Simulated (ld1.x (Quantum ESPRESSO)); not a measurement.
**Scattering properties, TM potential for rubidium**

- Element: rubidium
- Generator: ld1.x (Quantum ESPRESSO) 7.5
- Type: norm-conserving Troullier–Martins (Kleinman–Bylander form)
- Functional: BLYP
- Relativity: scalar-relativistic
- Frozen core: [Ar] 3d10 4s2
- Valence charge: 7
- Reference configuration: 4p6 4d0 5s0.75 5p0 (charge +0.25)
- Partial waves: 5s (bound): rc 4.05 bohr; 4p (bound): rc 2.10 bohr; 4d (bound, empty): rc 4.20 bohr
- Local potential: the d channel
- Core correction: Bessel-smoothed model core, default radius (core density twice the valence density)

The phase is arctan(r·u′/u) with u = r·R(r), unwrapped; energies in Ry, scanned from -3 to 5 Ry. A pole is an energy at which the radial function vanishes at the test radius. The pseudo phase is shifted by a multiple of π to meet the all-electron one at the reference energy, and phase errors are pseudo minus all-electron; the curves can meet again beyond the range given. Levels narrower than the energy grid can be missing from the lists of poles. Where the grid stepped over a known ghost or core level, its pole and its step of π were put in at the level’s energy.

Task: For each channel, where are the poles, and over which energies does the pseudopotential scatter like the atom?

Result:

```
channel  radius (bohr)  reference energy (Ry)  poles, all-electron      poles, pseudo  unbroken range about the reference energy with phases within 0.05 rad  phase error 1 Ry above the reference energy (rad)
      s           4.57                  -0.23    -2.42, 0.38, 3.12  -0.44, 0.39, 2.86                                                            -0.4 to 1.3                                             +0.011
      p           4.57                  -1.25    -1.24, 0.89, 3.77  -1.24, 0.75, 3.39                                                             below -0.1                                             -0.004
      d           4.57                  -0.05           0.26, 2.00         0.27, 2.32                                                              below 0.5                                             +0.749
```

Note: ghost state, extra bound levels that the all-electron valence spectrum of the same l lacks: s at -6.0 eV. A true bound ghost makes a file unfit for plane-wave use.

Phases in the d channel:

```tsv
E (Ry)	all-electron	pseudo
-3.00	1.443	1.443
-2.76	1.438	1.438
-2.52	1.431	1.432
-2.28	1.424	1.424
-2.04	1.415	1.416
-1.80	1.405	1.405
-1.56	1.392	1.393
-1.32	1.376	1.376
-1.08	1.353	1.354
-0.84	1.321	1.323
-0.60	1.268	1.270
-0.36	1.154	1.157
-0.12	0.647	0.648
0.12	-1.328	-1.318
0.36	-1.672	-1.649
0.60	-1.877	-1.814
0.84	-2.388	-2.077
1.08	-3.976	-3.078
1.32	-4.455	-4.218
1.56	-4.596	-4.491
1.80	-4.670	-4.599
2.04	-4.721	-4.661
2.28	-4.766	-4.705
2.52	-4.814	-4.743
2.76	-4.882	-4.781
3.00	-5.014	-4.828
3.24	-5.484	-4.898
3.48	-7.119	-5.048
3.72	-7.573	-5.668
3.96	-7.698	-7.253
4.20	-7.759	-7.601
4.44	-7.796	-7.709
4.68	-7.824	-7.763
4.92	-7.846	-7.798
```

Run time: the run behind this took 1.3 s (wall time) on one thread (processor not recorded).
